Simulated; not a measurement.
Program: an electronic-structure code. Geometries: PBE0-D4/def2-TZVP. ΔE: electronic, gas phase. CCSD(T)/CBS is the MP2 limit (def2-TZVPP, def2-QZVPP) plus CCSD(T) − MP2 in def2-TZVPP, frozen cores. This one scheme is used for every species. DFT in def2-TZVPP. HSE06 is defined as in plane-wave codes. Elements past krypton have def2 core potentials. For Ga, I outer-core shells are correlated without core-valence functions, which leaves a few kJ/mol of doubt a bond. Scalar relativity is left out up to krypton. One conformer a species, not always the lowest.

Reaction (ligand exchange at a Ga–O bond): `C[O][Ga]([CH3])[Cl]` + HI → `[CH3][Ga]([Cl])[I]` + CH₃OH

Task: Is it downhill or uphill in electronic energy at CCSD(T)/CBS, and by how much? (An estimate is asked.)

Result: The calculation gave: Downhill: ΔE = -79.9 kJ/mol.

Task: What do these levels give: LDA (SPW92), B97M-V, r2SCAN0-D4, CAM-B3LYP-D4, ωB97M-V, PBE, revPBE, PBE0, HSE06, BHLYP, RPA@PBE/def2-TZVPP, MP2/def2-TZVPP? (Best estimate.)

Result: Computed: LDA (SPW92) -72.8, B97M-V -71.6, r2SCAN0-D4 -84.6, CAM-B3LYP-D4 -71.4, ωB97M-V -78.4, PBE -80.4, revPBE -82.5, PBE0 -86.8, HSE06 -87.3, BHLYP -82.1, RPA@PBE/def2-TZVPP -65.4, MP2/def2-TZVPP -79.0 kJ/mol.

Largest T1 diagnostic among the species: 0.013.

From r2SCAN to r2SCAN0 (25 % exact exchange), in def2-TZVPP and without D4, ΔE moves by −6.6 kJ/mol. In def2-TZVPP, CCSD(T) changes the Hartree–Fock value by +16.3 kJ/mol (the triples alone add +1.3 kJ/mol) and MP2 changes it by +9.2 kJ/mol.

Wall times of runs on species here (2 to 11 atoms): PBE0-D4/def2-TZVPP single point (4 runs), 0.35 to 11 s each; PBE0-D4/def2-TZVP vibrational analysis (4 runs), 3.6 s to 4.1 min each. They ran on 2 to 4 threads of AMD EPYC 9R45 (where recorded). Some hosts were shared, and the program was a development build.
